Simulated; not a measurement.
The numbers below are computed, except where a source is named.
Species: Ne8+. Configuration: [He]. Code: a radial shooting solver on a logarithmic mesh with Libxc functionals. Model: scalar-relativistic Kohn-Sham, exchange-only LDA, spin-polarised, spherical densities, finite nucleus; Fermi nuclear charge, rms radius 3.0055 fm.

Unscreened Slater integrals over Kohn-Sham orbitals (cm^-1). They are taken over the spin-up orbitals. Empty in this configuration: 2s.

integral     value
F0(1s,1s)  1317600
F0(1s,2s)   413800
G0(1s,2s)    40804
F0(2s,2s)   295550

Run time: the calculation behind this took 0.38 s on one thread (processor not recorded).
